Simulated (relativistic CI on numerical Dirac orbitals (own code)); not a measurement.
**Radial parameters of Md XCV**

Method of calculation: Dirac-Coulomb-Breit CI, separate exchange-only KLI orbitals for each configuration, model QED, unscaled Slater integrals (own radial code, finite nucleus).

Slater integrals F^k, G^k are unscaled and averaged over j, outside the closed core 1s2; ζ comes from projecting the Hamiltonian with its Breit term on Σ l·s of the shell.

- 2s²2p³: F^2(2p,2p) = 2.0144e+06, ζ(2p) = 3.4526e+07 cm⁻¹; <r>(2p) = 0.04494, <r^2>(2p) = 0.002516 (bohr units).
- 2s2p⁴: F^2(2p,2p) = 2.0135e+06, G^1(2s,2p) = 2.2817e+06, ζ(2p) = 3.4509e+07 cm⁻¹; <r>(2s) = 0.04753, <r^2>(2s) = 0.002745, <r>(2p) = 0.04496, <r^2>(2p) = 0.002518 (bohr units).
- 2p⁵: ζ(2p) = 3.4493e+07 cm⁻¹; <r>(2p) = 0.045, <r^2>(2p) = 0.002522 (bohr units).

Averages of the first 10 configurations, taken without configuration mixing, which lowers the lowest level and can move excited configurations by several eV; other configurations of the list can lie among them:

```
Configuration  Parity  States  Average energy above the lowest level (eV)
       2s²2p³     odd      20                                      6393.1
        2s2p⁴    even      30                                     11287.8
          2p⁵     odd       6                                     16279.2
     2s²2p²3s    even      30                                     24564.3
     2s²2p²3p     odd      90                                     26001.4
     2s²2p²3d    even     150                                     27016.6
        2p⁴3s    even      30                                     34371.5
        2p⁴3p     odd      90                                     35785.6
        2p⁴3d    even     150                                     36802.9
      2s2p³3s     odd      80                                     29419.4
```

Run time: the run behind this needed 0.73 s of wall time on one thread (processor not recorded).
